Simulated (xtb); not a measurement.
xtb input:

```bash
xtb mol.xyz --gfn 1 --opt tight --chrg 0 --uhf 0
```
mol.xyz:
```
4

N     -0.99925183    -0.58404635     0.01476071
N      0.98020722    -0.61545350     0.01558941
O     -1.20182693     0.54398221    -0.01378481
O      1.21849096     0.50558016    -0.01277155
```

Which total energy does the run end on?

-15.54140 Eh (GFN1-xTB).
